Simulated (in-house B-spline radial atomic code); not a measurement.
# Two electrons outside the [Rn] 5f14 core: Sg⁴⁺

Computed with an all-electron radial atomic-structure program (B-spline basis): configuration interaction (CI) of the two valence electrons in the field of the frozen Dirac-Fock core, alone and with many-body perturbation theory for the core (screened one- and two-electron correlation potentials), Breit and QED terms; no-pair Dirac Hamiltonian, finite nucleus. Labels give the configuration (outer n counted up each series) and the leading LS term, or the jj pair where no LS term holds 70 %.

The lowest nd levels tend to come out too strongly bound in this method, by some 0.05 to 0.2 eV for each d electron where measurements exist, which shifts their lines and rates.

Command:
```bash
python run_mb.py task.json out
```
Settings (nuclear radius in fm, box in bohr, cutoff in hartree):
```
basis_form          3
Z                   106
core_configuration  [Rn] 5f14
rms_radius          5.96664
mass_number         269
speed_of_light      137.036
box_radius          15.0
lmax                6
intervals           62
virtual_cutoff      22472.0
```

Cost of the run: 3.5 min on 1 thread of Arm Neoverse V1, with other jobs on the host.

Excitation energies (cm⁻¹):

| level | purity of the LS term | CI alone | CI + MBPT + Breit + QED | Landé g of the LS mixture |
| --- | --- | --- | --- | --- |
| 6d2 3F2 | 0.796 | 0 | 0 | 0.74 |
| 6d2 3F3 | 0.997 | 11044 | 13203 | 1.08 |
| 6d2 3P0 | 0.826 | ? | ? | ? |
| 6d2 (3/2,5/2)2 | 0.518 (1D) | 14758 | 17876 | 1.08 |
| 6d2 (3/2,5/2)4 | 0.644 (3F) | 17890 | 20825 | 1.16 |
| 6d2 3P1 | 0.961 | 20699 | 22731 | 1.46 |
| 6d7s 3D1 | 0.963 | ? | ? | ? |
| 6d7s (3/2,1/2)2 | 0.689 (3D) | 21430 | 26283 | 1.21 |
| 6d2 (5/2,5/2)4 | 0.643 (1G) | 29089 | 33188 | 1.09 |
| 6d2 (5/2,5/2)2 | 0.516 (3P) | 29237 | 34288 | 1.28 |
| 6d7s 3D3 | 1.0 | 30821 | 38343 | 1.33 |
| 6d2 1S0 | 0.873 | 36357 | 43628 | - |

Problem. Where does 6d7s 3D1 lie?

Solution. 18023 cm⁻¹ in CI alone and 23201 cm⁻¹ with all corrections; g = 0.54.

Problem. Where does 6d2 3P0 lie?

Solution. 12877 cm⁻¹ in CI alone and 13390 cm⁻¹ with all corrections.

Problem. What is the first ionisation energy?

Solution. 47.672 eV to the 6d3/2 state of the next ion (45.66 eV from CI alone). NIST lists 47.2 ± 0.5 eV (semi-empirical).
